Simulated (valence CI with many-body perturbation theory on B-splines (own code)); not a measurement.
The numbers below are computed, except where a source is named.
**Hs CIII: input, log and results**

The program does CI of the valence electrons with many-body perturbation theory for a frozen closed Dirac-Fock core.

Command, and the settings that its task file holds:

```sh
python run_cv.py task.json out
```

```
atom Hs  Z=108  mass_number=269  rms_radius_fm=5.9666
core [He]
valence 2s2 2p3
avg = 1
basis = S
breit = 1
cap = 10000
capref = 1200
cscale = 1
de = 0.0
dress = 0
eps = 2e-08
extrap = 1
h = 0.27
hh = 1
l2 = 3
lcore = 6
maxit = 60
n2 = 5
natural = 1
nlev = 20
nno = [3, 3, 3, 2, 1]
nroot = 26
nsp = [3, 3, 2, 1, 0]
pt2 = 1
qed = 1
rpa = 1
s1 = 1
s2 = 1
s3 = 1
screen = 1
tol = 2e-05
whole = 1
```

Q: What became of the run, and why?

A: It gave no result: the electrons of core and valence do not add up to the charge. The program said: "core and valence hold 7 electrons, the ion has 6".
